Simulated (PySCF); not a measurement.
B(Cl)(H)(iPr) (C3H8BCl), SMILES CC(C)BCl.

The structure is a stationary point at ωB97X-D3(BJ)/def2-SVP. The values are those of a single conformer.

Vertical ionisation energy (IE) and electron affinity (EA) in eV. Rows of orbital energies are one-electron estimates. Where ΔSCF, EOM or ADC give a negative EA the extra electron is unbound and the value depends on the basis.

| level | IE | EA |
|---|---|---|
| −ε(HOMO), −ε(LUMO), M06-2X/def2-TZVP (PySCF) | 9.45 | 0.34 |
| −ε(HOMO), −ε(LUMO), PBE/def2-TZVP (PySCF) | 6.81 | 2.23 |
